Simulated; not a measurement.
## Nudged elastic band run: Cl2Ge2H6

Input:

```yaml
crystal:
  periodic: [false, false, false]
  atoms:
    - { symbol: Ge, position_ang: [-0.102464, -0.192016, 0.286927] }
    - { symbol: Ge, position_ang: [-0.227045, -0.381675, 2.699541] }
    - { symbol: H, position_ang: [-1.704545, -0.450413, 3.124578] }
    - { symbol: H, position_ang: [0.485843, -1.677707, 3.117883] }
    - { symbol: H, position_ang: [0.455252, 0.835392, 3.333261] }
    - { symbol: Cl, position_ang: [2.030742, 0.102645, -0.190442] }
    - { symbol: H, position_ang: [-0.825893, 1.017673, -0.323221] }
    - { symbol: H, position_ang: [-0.488221, -1.479196, -0.463129] }
    - { symbol: Cl, position_ang: [1.296592, 3.248053, 1.326933] }
    - { symbol: H, position_ang: [1.884638, 2.251643, 0.736267] }
basis:
  gaussian: { orbitals: def2-SVP }
hamiltonian:
  xc: pbe0
neb:
  order_check: false
  images: 5
  f_tol: 0.05
  max_iterations: 60
  final_atoms:
    - { symbol: Ge, position_ang: [0.61715163, 0.58315845, -0.65268299] }
    - { symbol: Ge, position_ang: [-0.16990981, -0.00370086, 3.49937373] }
    - { symbol: H, position_ang: [-1.43743275, -0.36333303, 2.7040751] }
    - { symbol: H, position_ang: [0.71879067, -1.25091773, 3.62730836] }
    - { symbol: H, position_ang: [-0.56583902, 0.5021532, 4.8944634] }
    - { symbol: Cl, position_ang: [0.83098901, 0.12421403, -2.74305537] }
    - { symbol: H, position_ang: [-0.79494558, 1.12753279, -0.4260822] }
    - { symbol: H, position_ang: [0.9830237, -0.67128167, 0.14519895] }
    - { symbol: Cl, position_ang: [2.02142678, 2.13107301, -0.14700505] }
    - { symbol: H, position_ang: [0.60164437, 1.09550083, 2.74700407] }
  initial_path:
    images:
      - { positions_ang: [[-0.102464, -0.192016, 0.286927], [-0.227045, -0.381675, 2.699541], [-1.704545, -0.450413, 3.124578], [0.485843, -1.677707, 3.117883], [0.455252, 0.835392, 3.333261], [2.030742, 0.102645, -0.190442], [-0.825893, 1.017673, -0.323221], [-0.488221, -1.479196, -0.463129], [1.296592, 3.248053, 1.326933], [1.884638, 2.251643, 0.736267]] }
      - { positions_ang: [[-0.04773808, -0.10844552, 0.18331871], [-0.16881081, -0.27648704, 2.70666062], [-1.62365438, -0.47990437, 3.13612274], [0.66113483, -1.47433254, 3.15790829], [0.3797846, 1.00282575, 3.32710612], [2.08177682, 0.10816595, -0.35151645], [-0.77220959, 1.1238199, -0.38654159], [-0.5346458, -1.38302062, -0.51759409], [1.30427799, 2.84221315, 1.18933528], [1.52498342, 1.91956434, 1.20379836]] }
      - { positions_ang: [[0.00698784, -0.02487504, 0.07971043], [-0.11057662, -0.17129908, 2.71378024], [-1.54276375, -0.50939573, 3.14766748], [0.83642665, -1.27095808, 3.19793358], [0.3043172, 1.1702595, 3.32095123], [2.13281164, 0.11368689, -0.51259089], [-0.71852619, 1.22996679, -0.44986217], [-0.5810706, -1.28684523, -0.57205917], [1.31196398, 2.43637329, 1.05173756], [1.16532885, 1.58748568, 1.67132971]] }
      - { positions_ang: [[0.06171376, 0.05869544, -0.02389786], [-0.05234243, -0.06611113, 2.72089986], [-1.46187313, -0.5388871, 3.15921222], [1.01171848, -1.06758361, 3.23795887], [0.22884981, 1.33769325, 3.31479635], [2.18384646, 0.11920784, -0.67366534], [-0.66484278, 1.33611369, -0.51318276], [-0.6274954, -1.19066985, -0.62652426], [1.31964997, 2.03053344, 0.91413985], [0.80567427, 1.25540702, 2.13886107]] }
      - { positions_ang: [[0.24685971, 0.23351645, -0.2334929], [-0.09153156, -0.04530771, 2.98039115], [-1.45372634, -0.48036907, 3.00749984], [0.91407588, -1.12869499, 3.36774203], [-0.03604647, 1.0591799, 3.84135203], [1.73289398, 0.12087657, -1.36346201], [-0.70821038, 1.26658672, -0.48414924], [-0.0906557, -1.01754046, -0.36928319], [1.55357557, 2.06404663, 0.56042488], [0.7376643, 1.20210496, 2.3415754]] }
      - { positions_ang: [[0.43200567, 0.40833745, -0.44308795], [-0.13072069, -0.02450428, 3.23988244], [-1.44557955, -0.42185105, 2.85578747], [0.81643327, -1.18980636, 3.4975252], [-0.30094274, 0.78066655, 4.36790772], [1.28194149, 0.1225453, -2.05325869], [-0.75157798, 1.19705975, -0.45511572], [0.446184, -0.84441106, -0.11204212], [1.78750118, 2.09755982, 0.20670992], [0.66965434, 1.14880289, 2.54428973]] }
      - { positions_ang: [[0.61715163, 0.58315845, -0.65268299], [-0.16990981, -0.00370086, 3.49937373], [-1.43743275, -0.36333303, 2.7040751], [0.71879067, -1.25091773, 3.62730836], [-0.56583902, 0.5021532, 4.8944634], [0.83098901, 0.12421403, -2.74305537], [-0.79494558, 1.12753279, -0.4260822], [0.9830237, -0.67128167, 0.14519895], [2.02142678, 2.13107301, -0.14700505], [0.60164437, 1.09550083, 2.74700407]] }
```

Command:

```bash
$ dft run input.yaml --threads 4 --pin off --max-ram 5120MiB --backend cpu --events-out ev --progress --plain --runs-dir out
```

Output, in part (warnings, iteration lines, the closing report on the highest movable image, with atoms numbered from 0):

```
NEB end point (image 0): max|allowed force component| = 2.916e-2 eV/Å (the criterion of neb.relax_end_points is 1.000e-2)
NEB end point (image 6): max|allowed force component| = 1.733e-2 eV/Å (the criterion of neb.relax_end_points is 1.000e-2)
NEB iter   1: max|band force component| = 3.102e1 eV/Å  barrier→ = 5.7888 eV  barrier← = 6.0494 eV  Δτ_max = 0.2000 Å  (177 SCF iters)
NEB iter   2: max|band force component| = 7.440e0 eV/Å  barrier→ = 2.8865 eV  barrier← = 3.1472 eV  Δτ_max = 0.2000 Å  (142 SCF iters)
NEB iter   3: max|band force component| = 3.438e0 eV/Å  barrier→ = 1.9394 eV  barrier← = 2.2001 eV  Δτ_max = 0.2000 Å  (137 SCF iters)
NEB iter   4: max|band force component| = 1.090e0 eV/Å  barrier→ = 2.0020 eV  barrier← = 2.2627 eV  Δτ_max = 0.1974 Å  (135 SCF iters)
NEB iter   5: max|band force component| = 8.627e-1 eV/Å  barrier→ = 2.2628 eV  barrier← = 2.5235 eV  Δτ_max = 0.1982 Å  (137 SCF iters)
NEB iter   6: max|band force component| = 9.829e-1 eV/Å  barrier→ = 2.6942 eV  barrier← = 2.9549 eV  Δτ_max = 0.0996 Å  (134 SCF iters)
NEB iter   7: max|band force component| = 8.722e-1 eV/Å  barrier→ = 2.8805 eV  barrier← = 3.1412 eV  Δτ_max = 0.0996 Å  (133 SCF iters)
NEB iter   8: max|band force component| = 8.780e-1 eV/Å  barrier→ = 3.0374 eV  barrier← = 3.2981 eV  Δτ_max = 0.1023 Å  (136 SCF iters)
NEB iter   9: max|band force component| = 8.960e-1 eV/Å  barrier→ = 3.1066 eV  barrier← = 3.3673 eV  Δτ_max = 0.0995 Å  (139 SCF iters)
NEB iter  10: max|band force component| = 1.185e0 eV/Å  barrier→ = 2.8369 eV  barrier← = 3.0976 eV  Δτ_max = 0.0995 Å  (135 SCF iters)
NEB iter  11: max|band force component| = 1.516e0 eV/Å  barrier→ = 2.3892 eV  barrier← = 2.6499 eV  Δτ_max = 0.1960 Å  (133 SCF iters)
NEB iter  12: max|band force component| = 1.822e0 eV/Å  barrier→ = 1.9704 eV  barrier← = 2.2310 eV  Δτ_max = 0.1027 Å  (139 SCF iters)
NEB iter  13: max|band force component| = 6.106e-1 eV/Å  barrier→ = 1.5934 eV  barrier← = 1.8540 eV  Δτ_max = 0.2000 Å  (126 SCF iters)
NEB iter  14: max|band force component| = 5.642e-1 eV/Å  barrier→ = 1.2729 eV  barrier← = 1.5335 eV  Δτ_max = 0.2000 Å  (134 SCF iters)
NEB iter  15: max|band force component| = 6.948e-1 eV/Å  barrier→ = 1.2917 eV  barrier← = 1.5524 eV  CI = image 2  Δτ_max = 0.2000 Å  (131 SCF iters)
NEB iter  16: max|band force component| = 1.280e0 eV/Å  barrier→ = 1.4105 eV  barrier← = 1.6711 eV  CI = image 2  Δτ_max = 0.2000 Å  (132 SCF iters)
NEB iter  17: max|band force component| = 1.470e0 eV/Å  barrier→ = 1.8071 eV  barrier← = 2.0678 eV  CI = image 2  Δτ_max = 0.1017 Å  (131 SCF iters)
NEB iter  18: max|band force component| = 1.318e0 eV/Å  barrier→ = 1.8909 eV  barrier← = 2.1516 eV  CI = image 2  Δτ_max = 0.2000 Å  (121 SCF iters)
NEB iter  19: max|band force component| = 9.039e-1 eV/Å  barrier→ = 2.0010 eV  barrier← = 2.2617 eV  CI = image 2  Δτ_max = 0.2000 Å  (129 SCF iters)
NEB iter  20: max|band force component| = 4.407e-1 eV/Å  barrier→ = 2.1688 eV  barrier← = 2.4295 eV  CI = image 2  Δτ_max = 0.2000 Å  (125 SCF iters)
NEB iter  21: max|band force component| = 7.913e-1 eV/Å  barrier→ = 2.2194 eV  barrier← = 2.4801 eV  CI = image 2  Δτ_max = 0.0991 Å  (132 SCF iters)
NEB iter  22: max|band force component| = 1.607e-1 eV/Å  barrier→ = 2.1782 eV  barrier← = 2.4388 eV  CI = image 2  Δτ_max = 0.1118 Å  (119 SCF iters)
NEB iter  23: max|band force component| = 1.554e-1 eV/Å  barrier→ = 2.1716 eV  barrier← = 2.4323 eV  CI = image 2  Δτ_max = 0.0259 Å  (122 SCF iters)
NEB iter  24: max|band force component| = 1.370e-1 eV/Å  barrier→ = 2.1681 eV  barrier← = 2.4288 eV  CI = image 2  Δτ_max = 0.0422 Å  (113 SCF iters)
NEB iter  25: max|band force component| = 7.551e-2 eV/Å  barrier→ = 2.1660 eV  barrier← = 2.4267 eV  CI = image 2  Δτ_max = 0.0239 Å  (121 SCF iters)
NEB iter  26: max|band force component| = 4.086e-2 eV/Å  barrier→ = 2.1653 eV  barrier← = 2.4260 eV  CI = image 2  Δτ_max = 0.0000 Å  (239 SCF iters)
Total energy: -138134.09014425 eV, -5076.3341821521 hartree
Atom 0 at     0.279945     0.299181     0.076601 Å, force     0.021902     0.041418     0.002736 eV/Å
Atom 1 at    -0.037380     0.010172     2.810896 Å, force    -0.002094    -0.018339     0.011117 eV/Å
Atom 2 at    -1.527927    -0.325045     2.639547 Å, force     0.002380     0.006364     0.002015 eV/Å
Atom 3 at     0.806753    -1.266416     2.924677 Å, force    -0.008133     0.004760     0.002798 eV/Å
Atom 4 at     0.187687     0.950430     4.006810 Å, force     0.002188     0.001151    -0.003297 eV/Å
Atom 5 at     2.072091    -0.175849    -1.011134 Å, force     0.004047    -0.004119    -0.005055 eV/Å
Atom 6 at    -0.754202     1.186299    -0.612454 Å, force    -0.001951     0.001285    -0.003998 eV/Å
Atom 7 at    -0.282700    -1.133180     0.290668 Å, force    -0.012234    -0.024759     0.008625 eV/Å
Atom 8 at     1.409529     2.528108     0.864393 Å, force    -0.015105     0.003344     0.004200 eV/Å
Atom 9 at     0.651104     1.200699     1.658592 Å, force     0.008999    -0.011105    -0.019140 eV/Å
Dipole moment:    -0.567190    -0.484761     0.315086 e Å
```

The forces met the threshold. Neighbouring images differ by up to 1.9 eV, so the band resolves the path poorly. A vibrational analysis at the climbing image gives one clearly imaginary mode, 946i cm⁻¹: a first-order saddle point. The orbitals stay closed-shell, which can raise the energy where a bond breaks towards radicals; this wasn't checked here.

Final band (atoms are numbered from 1 in the order of the input):

| image | path coordinate (Å) | energy (eV) | Ge1–Ge2 (Å) | Cl9–H10 (Å) | Ge1–Cl9 (Å) |
| --- | --- | --- | --- | --- | --- |
| 0 | 0.00 | 0.00 | 2.42 | 1.30 | 3.86 |
| 1 | 1.65 | 0.32 | 2.44 | 1.29 | 3.53 |
| 2 | 3.31 | 2.17 | 2.77 | 1.72 | 2.62 |
| 3 | 4.82 | 0.22 | 3.59 | 2.31 | 2.18 |
| 4 | 6.33 | -0.25 | 4.47 | 3.09 | 2.15 |
| 5 | 7.84 | -0.26 | 4.85 | 3.27 | 2.15 |
| 6 | 9.35 | -0.26 | 4.27 | 3.39 | 2.15 |

The run took 5.8 min on 4 threads of Arm Neoverse V1, with other jobs on the host, peak memory 0.41 GiB.
